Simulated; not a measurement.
Results of a calculation; reference values are marked as such.
All-electron atom: Cm II in [Hg] 5f7 6p5 7s2 6f1 (not the ground configuration).

Level of theory: scalar-relativistic Kohn-Sham, PBE, spin-polarised, spherical densities, finite nucleus; open shells are filled with parallel spins first (spin-orbit coupling, left out, can overturn this in heavy ions); Fermi nuclear charge, rms radius 5.8153 fm (a radial shooting solver on a logarithmic mesh with Libxc functionals).

Energy parts (eV):
total: -848943.17
kinetic: 1015846.04
electron-nucleus: -2163234.07
Hartree: 312307.15
exchange-correlation: -13862.30

Orbitals (lengths in bohr, moments of r in powers of bohr; r(max) is where P^2 peaks):
orbital	occ.	eigenvalue (eV)	r(max)	<r^4>	<r>
1s up	1	-128718.3	0.007511	1.558e-07	0.01280
1s down	1	-128718.2	0.007511	1.558e-07	0.01280
2s up	1	-24485.43	0.04519	0.00002087	0.05371
2s down	1	-24485.38	0.04519	0.00002087	0.05371
2p up	3	-20041.66	0.03909	0.00001985	0.05065
2p down	3	-20041.60	0.03909	0.00001985	0.05065
3s up	1	-6282.017	0.1283	0.0007340	0.1387
3s down	1	-6281.137	0.1282	0.0007339	0.1387
3p up	3	-5060.404	0.1321	0.0009044	0.1439
3p down	3	-5059.476	0.1321	0.0009043	0.1439
3d up	5	-4066.081	0.1082	0.0007025	0.1312
3d down	5	-4065.350	0.1082	0.0007022	0.1312
4s up	1	-1654.732	0.2849	0.01450	0.2989
4s down	1	-1654.145	0.2849	0.01450	0.2989
4p up	3	-1256.131	0.3065	0.02056	0.3237
4p down	3	-1255.637	0.3065	0.02055	0.3237
4d up	5	-878.0142	0.3091	0.02551	0.3351
4d down	5	-877.4658	0.3092	0.02546	0.3350
4f up	7	-486.1995	0.2662	0.02743	0.3275
4f down	7	-485.3393	0.2664	0.02731	0.3274
5s up	1	-390.1840	0.5858	0.2484	0.6143
5s down	1	-387.3901	0.5848	0.2455	0.6126
5p up	3	-264.6764	0.6531	0.4143	0.6936
5p down	3	-261.0689	0.6515	0.4084	0.6911
5d up	5	-138.6139	0.7326	0.8149	0.8060
5d down	5	-134.2301	0.7297	0.8036	0.8024
6s up	1	-73.3238	1.229	5.512	1.330
6s down	1	-68.5420	1.231	5.796	1.342
6p up	3	-42.2686	1.463	12.80	1.624
6p down	2	-38.4597	1.479	14.31	1.663
5f up	7	-24.1926	0.9174	5.338	1.175
5f down	0	-19.4683	0.9124	6.539	1.205
7s up	1	-14.7021	2.868	180.2	3.168
6d up	0	-14.6460	1.996	69.35	2.391
7s down	1	-13.7700	2.947	200.3	3.255
6d down	0	-12.7697	2.092	89.42	2.538
7p up	0	-8.7805	3.700	551.6	4.156
7p down	0	-8.1335	3.797	592.5	4.252
6f up	1	-2.6466	6.773	6236	7.425

The highest occupied level is 6f up at -2.647 eV. The configuration is held as typed, so some empty levels lie below it. The density falls to 0.001 e/bohr^3 at r = 4.89 bohr. The spin density at the nucleus is -12.13 e/bohr^3 (1s -2.01, 2s -2.41, 3s -23.81, 4s 24.06, 5s -91.72, 6s 57.23, 7s 26.54). The electron density at the nucleus is 9.651e+06 e/bohr^3 (large components only). Summed over all electrons, <r^2> = 132.2 bohr^2, which gives a Langevin (diamagnetic) susceptibility term of -105 x 10^-6 cm^3/mol.

Cost: the calculation behind this took 0.38 s of wall time on one thread (processor not recorded).
